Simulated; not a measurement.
All-electron atom: Cm XVI in [Hg] 5f1 (the NIST ground configuration). Method: scalar-relativistic Kohn-Sham, SCAN, spin-polarised, spherical densities, finite nucleus; open shells are filled with parallel spins first (spin-orbit coupling, left out, can overturn this in heavy ions); meta-GGA in the generalised Kohn-Sham scheme; Fermi nuclear charge, rms radius 5.8153 fm; computed with a radial shooting solver on a logarithmic mesh with Libxc functionals.

Radial electron density D(r) = 4 pi r^2 rho(r):

r (bohr)  D(r) (e/bohr)    spin D(r)
0.001208          34.84  -0.00000735
0.001598          48.22   -0.0000107
0.002114          65.04   -0.0000157
0.002797          84.86   -0.0000239
0.003701          106.0   -0.0000386
0.004897          125.3   -0.0000673
0.006479          138.0    -0.000126
0.008573          140.2    -0.000246
0.01134           132.3    -0.000476
0.01501           123.3    -0.000868
0.01986           128.8     -0.00142
0.02628           156.1     -0.00197
0.03477           186.5     -0.00221
0.046             185.7     -0.00168
0.06086           157.9      0.00189
0.08053           157.6       0.0204
0.1066            184.5       0.0868
0.141             160.2        0.231
0.1865            116.4        0.392
0.2468            131.5        0.370
0.3266            119.6        0.105
0.4321            63.60       0.0286
0.5717            44.31        0.609
0.7564            34.96         1.34
1.001             16.16         1.19
1.324             4.644        0.474
1.752            0.6708       0.0724
2.318           0.02955      0.00342
3.068         0.0002423    0.0000342

D(r) has 4 maxima, at r = 0.00785, 0.0398, 0.112, 0.274 bohr, and minima at 0.0161, 0.0703, 0.196 bohr, inside which lie 1.83, 10.80, 30.13 electrons.

Time and hardware: the calculation behind this needed 0.28 s (wall time) on one thread (processor not recorded).
